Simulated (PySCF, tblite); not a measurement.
Isomers of C6H6FOP, one GFN2-xTB conformer each. Single-point energies are computed at PBE0/pcSseg-1 (PySCF, gas phase, no added dispersion term), electronic only.

```tsv
SMILES	GFN2-xTB relative energy (kJ/mol)
COc1cccpc1F	18.7
COc1cccc(F)p1	0.0
C/C(F)=P\c1ccoc1	50.7
```

Conformers: `[CH3:1][O:2][c:3]1[cH:4][cH:5][cH:6][p:7][c:8]1[F:9]` with C1–O2–C3–C4 0°; `[CH3:1][O:2][c:3]1[cH:4][cH:5][cH:6][c:7]([F:8])[p:9]1` with C1–O2–C3–C4 180°; `[CH3:1]/[C:2]([F:3])=[P:4]\[c:5]1[cH:6][cH:7][o:8][cH:9]1` with C2–P4–C5–C6 59°.

Task: What does PBE0/pcSseg-1 give for the same structures?

Result: 
```tsv
SMILES	PBE0/pcSseg-1 E (Eh)	PBE0/pcSseg-1 (kJ/mol)	GFN2-xTB (kJ/mol)	point group
COc1cccc(F)p1	-747.99888	0.0	0.0	Cs
COc1cccpc1F	-747.99363	13.8	18.7	Cs
C/C(F)=P\c1ccoc1	-747.97252	69.2	50.7	C1
```

Both levels put the same isomer lowest; measured from each level's own lowest isomer, the values differ by up to 18.5 kJ/mol (C/C(F)=P\c1ccoc1: 50.7 against 69.2). 

Task: Which frontier levels, dipoles and rotational constants go with these structures?

Result: 
```json
{"SMILES": "COc1cccc(F)p1", "HOMO (eV, PBE0/pcSseg-1)": "-6.90", "LUMO (eV)": "-1.49", "dipole (D)": "1.94", "A, B, C (MHz)": "2565, 1116, 781.6"}
{"SMILES": "COc1cccpc1F", "HOMO (eV, PBE0/pcSseg-1)": "-6.96", "LUMO (eV)": "-1.56", "dipole (D)": "4.03", "A, B, C (MHz)": "2299, 1214, 798.7"}
{"SMILES": "C/C(F)=P\\c1ccoc1", "HOMO (eV, PBE0/pcSseg-1)": "-6.63", "LUMO (eV)": "-1.48", "dipole (D)": "2.68", "A, B, C (MHz)": "3462, 806.8, 713.5"}
```

Task: What happens when harmonic zero-point energies from GFN2-xTB frequencies are added?

Result: 
```csv
SMILES,ZPE (kJ/mol),electronic (kJ/mol),with ZPE (kJ/mol)
COc1cccc(F)p1,275.6,0.0,0.0
COc1cccpc1F,276.0,13.8,14.2
C/C(F)=P\c1ccoc1,274.5,69.2,68.1
```

The zero-point energies span 1.5 kJ/mol. The order is unchanged.

Wall-clock times with 15 atoms in the input, where recorded: PBE0/pcSseg-1 NMR shielding in PySCF (3 runs), 26 to 89 s each. They ran on one thread of Arm Neoverse V1 or Intel Xeon Platinum 8488C (where recorded). Each time covers all that its run computed. Some hosts were shared with other jobs.
